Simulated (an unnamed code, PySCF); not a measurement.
C3H10O2Si, SMILES CCO[Si@@H](C)O.

Coordinates come from a PBE0-D3(BJ)/def2-SVP optimisation. The structure was generated by enumeration; whether it is a known compound was not checked. Other conformers were not sampled.

Vertical ionisation energy (IE) and electron affinity (EA) in eV. Rows of orbital energies are one-electron estimates. Where ΔSCF, EOM or ADC give a negative EA the extra electron is unbound and the value depends on the basis.

| level | IE | EA |
|---|---|---|
| −ε(HOMO), −ε(LUMO), r2SCAN/def2-TZVP (PySCF) | 6.67 | -0.66 |
| −ε(HOMO), −ε(LUMO), PBE/def2-TZVP (PySCF) | 6.35 | -0.04 |
| ΔSCF, PBE0/def2-SVPD (unnamed code), final states of multiplicity 2 and 2 | ___ | ___ |
| ΔSCF, PBE/def2-SVPD (unnamed code), final states of multiplicity 2 and 2 | 9.34 | -1.24 |

### Question
Fill in the missing entries. (The exact figures need the calculation; the answer reports its results.)

### Answer

- ΔSCF, PBE0/def2-SVPD (unnamed code), final states of multiplicity 2 and 2, IE: 9.83
- ΔSCF, PBE0/def2-SVPD (unnamed code), final states of multiplicity 2 and 2, EA: -1.45

### Question
What vertical singlet–triplet gap does ΔSCF give with PBE0/def2-SVPD (unnamed code) and with PBE/def2-SVPD (unnamed code)? (The exact figures need the calculation; the answer reports its results.)

### Answer
7.12 and 6.42 eV (triplet above singlet where positive).
